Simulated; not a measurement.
Kinetic energies: the exact non-interacting value of the Kohn-Sham orbitals and orbital-free approximations, in hartree. Species: Ar3+ [Ne] 3s2 3p3; Hs+ [Rn] 5f14 6d5 7s2. Method: non-relativistic Kohn-Sham, exchange-only B88, spin-polarised, spherical densities, point nucleus; computed with a radial shooting solver on a logarithmic mesh with Libxc functionals. Every spin shell is full or empty, so the densities are truly spherical. Functionals are evaluated on that one density, not self-consistently.

functional         Ar3+      Hs+
exact           523.851  37553.9
Thomas-Fermi     486.63    35985
TF + vW          795.79    47997
TF + vW/9        520.98    37320
TF + vW/5        548.46    38388
LC94             524.67    37570
revAPBEK         527.09    37619
Thakkar          523.37    37235
Pearson          516.15    37274
LKT              678.57    42896
DePristo-Kress   524.22    37481
Ernzerhof        524.10    37387

Of two timed runs behind this, the shorter took 0.08 s of wall time and the longer 0.25 s, on one thread (processor not recorded).
